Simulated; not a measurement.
Computed with an electronic-structure code on PBE0-D4/def2-TZVP structures; ΔE is electronic, products minus reactants. CCSD(T)/CBS adds triple-zeta CCSD(T) − MP2 to the extrapolated MP2 energy (def2 sets, frozen cores). This one scheme is used for every species. DFT in def2-TZVPP. B3LYP here is the variant with VWN-RPA as its local correlation; programs differ in this. One conformer a species, not always the lowest.

Consider the ligand exchange at the Si–C bond: `NC(N)([SiH3])S` + `OCO` → `OCO[SiH3]` + `NC(N)S`.

```csv
level,ΔE (kJ/mol),difference from CCSD(T)/CBS
PBE-D4,-80.5,15.8
r2SCAN-D4,-93.6,2.7
PBE0-D4,-88.5,7.8
B3LYP-D4,-96.2,0.1
ωB97X-V,-99.0,-2.7
ωB97M-V,-96.4,-0.1
B2PLYP,-104.0,-7.7
PBE,-86.3,10.0
r2SCAN,-95.0,1.3
PBE0,-93.6,2.7
B3LYP,-105.7,-9.4
HF/def2-TZVPP,-128.6,-32.3
MP2/def2-TZVPP,-97.6,-1.3
SCS-MP2/def2-TZVPP,-104.0,-7.7
CCSD/def2-TZVPP,-103.3,-7.0
CCSD(T)/def2-TZVPP,-97.8,-1.5
HF/def2-QZVPP,-130.1,-33.8
MP2/def2-QZVPP,-97.3,-1.0
SCS-MP2/def2-QZVPP,-103.6,-7.3
HF/CBS(def2),-130.4,-34.1
MP2/CBS(def2),-96.1,0.2
CCSD/CBS(def2),-101.8,-5.5
CCSD(T)/CBS,-96.3,0
```

Largest T1 diagnostic among the species: 0.012.

In def2-TZVPP, CCSD(T) changes the Hartree–Fock value by +30.9 kJ/mol (the triples alone add +5.5 kJ/mol) and MP2 changes it by +31.0 kJ/mol. The D4 term adds +9.6 kJ/mol with B3LYP and +5.1 kJ/mol with PBE0; it sums over pairs of atoms, weighted by their polarisabilities, and B3LYP, whose exchange is more repulsive, gets the larger term. From PBE to PBE0 (25 % exact exchange), in def2-TZVPP and without D4, ΔE moves by −7.3 kJ/mol.

CCSD(T)/CBS has its own doubt, a few kJ/mol and more with outer-core shells, so smaller differences from it don't rank the levels.

Wall times of runs on species here (7 to 13 atoms): CCSD(T)/def2-QZVPP single point, 3.1 s on one NVIDIA H100 GPU, with 2 threads; r2SCAN-D4/def2-TZVPP single point (4 runs), 1.9 to 7 s each on 2 to 4 threads; wB97M-V/def2-TZVPP single point (4 runs), 3.4 to 16 s each on 2 to 4 threads; PBE0-D4/def2-TZVP vibrational analysis (2 runs), 2.4 to 2.5 min each on 2 threads. They ran on AMD EPYC 7R13 or Arm Neoverse V1. The hosts and some GPUs were shared, so the times are rough. The program was a development build.
